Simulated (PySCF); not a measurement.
Molecule: SMILES F[SiH2][SiH2][SiH3], FH7Si3.

Atoms are numbered as in `[F:1][SiH2:2][SiH2:3][SiH3:4]`. Hydrogens are named by the atom that carries them.

Spin–spin couplings on one PBE0-D3(BJ)/def2-SVP geometry, PySCF 2.14.0 with density-fitted response routines, gas phase, non-relativistic, equivalent pairs averaged (spin–dipole term only in couplings to heteroatoms); isotopes 29Si, 1H, 19F; basis pcJ-1.

Q: How do the couplings (Hz) change with the functional? Times are CPU seconds on 1 thread of an Arm Neoverse V2, shared host.

A: 
```
functional  functions  1J(Si2,H(Si2))  1J(Si4,H(Si4))  1J(Si3,H(Si3))  1J(F1,Si2)  1J(Si2,Si3)  1J(Si3,Si4)  2J(F1,H(Si2))  core-s
        HF        190          -271.2          -254.2          -246.7       221.2        162.1        142.1           64.5      27
       LDA        190          -195.5          -176.4          -170.0       455.4         46.3         34.2           25.2      11
       PBE        190          -212.5          -194.4          -185.2       453.4         58.1         45.3           32.4      18
       KT2        190          -242.6          -223.7          -215.3       430.8         61.1         49.6           30.4      19
      PBE0        190          -221.5          -202.4          -194.1       393.8         77.4         62.4           39.0      29
     B97-2        190          -231.5          -213.3          -203.2       377.2         92.3         76.6           35.6      29
 BHandHLYP        190          -249.0          -228.8          -219.8       341.9        103.4         86.0           50.6      33
 CAM-B3LYP        190          -231.9          -211.3          -201.9       385.9         86.6         70.1           40.4      41
```
